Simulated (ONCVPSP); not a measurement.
Pseudopotential generation for europium (Eu): ONCV, LDA (Perdew-Wang 92), scalar-relativistic.

Input for ONCVPSP 4.0.1:

```
# ATOM AND REFERENCE CONFIGURATION
# atsym  z   nc   nv     iexc    psfile
  Eu 63.00    9    4  -001012      upf
#
#   n    l    f
    1    0    2.00
    2    0    2.00
    2    1    6.00
    3    0    2.00
    3    1    6.00
    3    2   10.00
    4    0    2.00
    4    1    6.00
    4    2   10.00
    4    3    7.00
    5    0    2.00
    5    1    6.00
    6    0    2.00
#
# PSEUDOPOTENTIAL AND OPTIMIZATION
# lmax
    3
#
#   l,   rc,      ep,       ncon, nbas, qcut
    0    2.25    0.00    4    8    4.60
    1    2.60    0.00    4    7    5.80
    2    2.10    0.12    4    7    4.00
    3    1.45    0.00    4    8   11.10
#
# LOCAL POTENTIAL
# lloc, lpopt,  rc(5),   dvloc0
    4    5    0.95    2.00
#
# VANDERBILT-KLEINMAN-BYLANDER PROJECTORs
# l, nproj, debl
    0    3    0.70
    1    2    3.40
    2    2    2.00
    3    2    1.00
#
# MODEL CORE CHARGE
# icmod, fcfact, rcfact
    3    4.25    1.50
#
# LOG DERIVATIVE ANALYSIS
# epsh1, epsh2, depsh
   -3.00    5.00    0.02
#
# OUTPUT GRID
# rlmax, drl
    6.00    0.01
#
# TEST CONFIGURATIONS
# ncnf
    4
# nvcnf
#   n    l    f
    4
    4    3    7.00
    5    0    2.00
    5    1    6.00
    6    0    1.00
#
    4
    4    3    7.00
    5    0    2.00
    5    1    6.00
    6    0    0.00
#
    4
    4    3    6.00
    5    0    2.00
    5    1    6.00
    6    0    0.00
#
    5
    4    3    7.00
    5    0    2.00
    5    1    6.00
    6    0    0.00
    5    2    1.00
#
```

Command:

```bash
oncvpsp.x < Eu.dat > Eu.out
```

Resulting log (shortened: citation, most of the input echo, consistency checks and plot data are left out):

```
ONCVPSP  (Optimized Norm-Conservinng Vanderbilt PSeudopotential)
scalar-relativistic version 4.0.1

LXC   Exchange
LXC     Slater exchange (LDA)
LXC     [1] P. A. M. Dirac,  Math. Proc. Cambridge Philos. Soc. 26, 376 (1930)
LXC   Correlation
LXC     Perdew & Wang (LDA)

sratom123: lschfb convergence ERROR n,l,iter=   4   3   4
```

The run stopped because the all-electron bound-state solver failed for one shell.

The run took about 0.05 s on one core of a shared server CPU.
